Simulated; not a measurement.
Reactions of CH$_{8}$O$_{2}$Si$_{2}$, SMILES `C[SiH](O)O[SiH3]`.

Program: an electronic-structure code. Geometries: PBE0-D4/def2-TZVP. ΔE: electronic, gas phase. CCSD(T)/CBS adds triple-zeta CCSD(T) − MP2 to the extrapolated MP2 energy (def2 sets, frozen cores). This one scheme is used for every species. Functionals use def2-TZVPP. For Ga outer-core shells are correlated without core-valence functions, which leaves a few kJ/mol of doubt a bond. Scalar relativity is left out up to krypton. One conformer a species, not always the lowest. Close contacts that the SMILES don't draw, and that count in the energies: S···Al 2.54 Å in `[AlH2][O]CS`; S···Al 2.50 Å in `[AlH2][O]CS[SiH3]`.

| reaction | CCSD(T)/CBS(def2) (kcal/mol) |
| --- | --- |
| `C[SiH](O)O[SiH3]` + `[AlH2][O]CS` → `[AlH2][O]CS[SiH3]` + `C[SiH](O)O` | ? |
| `C[SiH](O)O[SiH3]` + `[NH2][AlH][OH]` → `[OH][AlH][NH][SiH3]` + `C[SiH](O)O` | 12.4 |
| `C[SiH](O)O[SiH3]` + HCl → `C[SiH](O)Cl` + silanol | 5.2 |
| `C[SiH](O)O[SiH3]` + `[OH][Ga]([F])[F]` → `[F][Ga]([F])[O][SiH3]` + `C[SiH](O)O` | 2.0 |
| `C[SiH](O)O[SiH3]` + `CBN` → `CBN[SiH3]` + `C[SiH](O)O` | ? |
| `C[SiH](O)O[SiH3]` + `B1CO1` → `[SiH3]B1CO1` + `C[SiH](O)O` | 26.3 |
| `C[SiH](O)O[SiH3]` + PH₃ → `C[SiH](O)P` + silanol | 27.5 |
| `C[SiH](O)O[SiH3]` + `CCCCC(C)CC` → `C[SiH](C)O[SiH3]` + `CCCCC(O)CC` | ? |
| `C[SiH](O)O[SiH3]` + `CCCO` → `CCCO[SiH3]` + `C[SiH](O)O` | 3.8 |

Fill in the missing values. (Best estimate.)

The program gave: `C[SiH](O)O[SiH3]` + `[AlH2][O]CS` → `[AlH2][O]CS[SiH3]` + `C[SiH](O)O`: +11.2 kcal/mol; `C[SiH](O)O[SiH3]` + `CBN` → `CBN[SiH3]` + `C[SiH](O)O`: +15.9 kcal/mol; `C[SiH](O)O[SiH3]` + `CCCCC(C)CC` → `C[SiH](C)O[SiH3]` + `CCCCC(O)CC`: +33.7 kcal/mol.

Largest T1 diagnostic: 0.016, for `[SiH3]B1CO1`.

Wall times of runs on species here (2 to 26 atoms): PBE0-D4/def2-TZVPP single point (22 runs), 0.2 to 7 s each on 2 to 6 threads, plus one NVIDIA H100 GPU for 4 of the runs; PBE0-D4/def2-TZVP vibrational analysis (15 runs), 1.5 s to 3.9 min each on 2 to 4 threads. They ran on various AMD EPYC, Arm Neoverse and Intel Xeon processors (where recorded). Some hosts and some GPUs were shared, and the program was a development build.
